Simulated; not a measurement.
Question: Charge is removed step by step from the 3p down level of the argon ion Ar+, starting from [Ne] 3s2 3p(up 3, down 2). All-electron calculation, non-relativistic Kohn-Sham, BLYP, spin-polarised, spherical densities, point nucleus. Program: a radial shooting solver on a logarithmic mesh with Libxc functionals. At the starting occupation the eigenvalue is -21.432 eV. Estimate the energy to remove one whole electron from this level, the eigenvalue at the end, and how far E(n) bends from a straight line.

Answer: Delta-SCF 27.586 eV; final eigenvalue -33.912 eV; the deviation from the straight line is -1.561 eV at 0.5 electron removed, the largest on the grid computed. Slater's transition state (half an electron removed) gives 27.543 eV. Integrating minus the eigenvalue over the occupation (Janak's theorem) gives 27.586 eV. The mean slope of the eigenvalue, de/dn, is 12.5 eV per electron. Ionisation energy of Ar+ in the NIST Atomic Spectra Database: 27.630 eV (measured).

Timing: 5 timed runs behind this took 0.07 s of wall time each, on one thread (processor not recorded).
